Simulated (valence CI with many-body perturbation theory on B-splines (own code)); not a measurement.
**Valence orbitals of Lv XLIV**

Method: configuration interaction combined with many-body perturbation theory (CI+MBPT): five valence electrons over a frozen Dirac-Fock core [Xe] 4f14, radial functions for each j: 7 s, 7 p, 8 d, 6 f, 4 g, 1 h, with the one-electron correlation potential Σ1 (screened to all orders), the two-electron term Σ2, the three-electron term Σ3, Breit, model QED; selected single and double excitations, second order for the rest (own B-spline code, finite nucleus).

No measured spectrum was set against this ion. As an estimate, large intervals hold to a few tenths of a per cent, small ones and those within an open d or f shell to about a per cent. The list stops below the first excitations out of the core. Only levels of the ground parity were solved; by the run's estimate the other parity begins above the list, which can be wrong where configurations are misplaced. The start configuration was taken from a lighter ion of the sequence.

These are the spectroscopic orbitals of the CI (the correlating ones are not listed), shaped by the core and the other valence electrons. h is the expectation value of the core's Dirac-Fock operator, without the valence repulsion; Σ1 is computed up to l = 3 at one energy for each symmetry, that of its lowest orbital but kept below the first core excitation, so for empty shells it is not the orbital's own correlation shift; Breit and QED include the response of the core.

```
Orbital  h (hartree)  Σ1 (cm⁻¹)  Breit (cm⁻¹)  QED (cm⁻¹)  ⟨r⟩ (bohr)
  6s1/2      -55.286     -16849         11901        8024      0.6819
  7s1/2      -36.941      -6854          6402        4374       1.021
  8s1/2       -26.49      -3661          3780        2641       1.428
  6p1/2      -52.984     -17660         17745        1810      0.6944
  7p1/2      -35.656      -7415          9796        1016       1.040
  8p1/2      -25.695      -3996          5729         621       1.455
  6p3/2      -47.362     -10868          6525        1846      0.7834
  7p3/2      -32.539      -5170          3809        1088       1.143
  8p3/2      -23.776      -2950          2892         683       1.575
  5d3/2      -69.497     -22777         13454       -1125      0.4828
  6d3/2      -43.827     -11070          6324        -381      0.8021
  7d3/2       -30.49      -5642          3606        -204       1.183
  5d5/2      -67.562     -20077          8341        -340      0.4991
  6d5/2      -42.868     -10988          4109       -40.3      0.8216
  7d5/2      -29.939      -5649          2444       -13.4       1.206
  5f5/2      -58.939     -40333          4046       -1307      0.5091
  6f5/2      -38.653     -12080          2189        -554      0.8538
  5f7/2      -58.399     -33613          1543        -920      0.5158
  6f7/2      -38.368     -11422           945        -374      0.8612
  5g7/2      -50.078                    -40.4        -753      0.5117
  5g9/2      -49.972                    -1283        -635      0.5144
```

Among the shells of the start configuration 5d5, Σ1 is largest in size for 5d3/2, where it is 0.15 % of h.

Lowest root of each symmetry, sizes in configuration state functions:

```json
{"J": "1/2", "Parity": "even", "Roots": "4", "Reference": "13", "Variational": "20215", "Second order": "328291", "Change by selected CI (cm⁻¹)": "-25419", "Change by second order (cm⁻¹)": "-22"}
{"J": "3/2", "Parity": "even", "Roots": "7", "Reference": "19", "Variational": "26695", "Second order": "624249", "Change by selected CI (cm⁻¹)": "-22465", "Change by second order (cm⁻¹)": "-44"}
{"J": "5/2", "Parity": "even", "Roots": "9", "Reference": "24", "Variational": "26537", "Second order": "844633", "Change by selected CI (cm⁻¹)": "-21963", "Change by second order (cm⁻¹)": "-73"}
{"J": "7/2", "Parity": "even", "Roots": "7", "Reference": "20", "Variational": "25003", "Second order": "964147", "Change by selected CI (cm⁻¹)": "-21570", "Change by second order (cm⁻¹)": "-124"}
{"J": "9/2", "Parity": "even", "Roots": "5", "Reference": "14", "Variational": "25229", "Second order": "1021450", "Change by selected CI (cm⁻¹)": "-22228", "Change by second order (cm⁻¹)": "-125"}
{"J": "11/2", "Parity": "even", "Roots": "3", "Reference": "7", "Variational": "25679", "Second order": "885919", "Change by selected CI (cm⁻¹)": "-20316", "Change by second order (cm⁻¹)": "-49"}
{"J": "13/2", "Parity": "even", "Roots": "1", "Reference": "3", "Variational": "18009", "Second order": "527375", "Change by selected CI (cm⁻¹)": "-19557", "Change by second order (cm⁻¹)": "-33"}
```

Run time: the run behind this took 4.8 min of wall time on one thread of Arm Neoverse V1. The host was shared, so the time is rough.
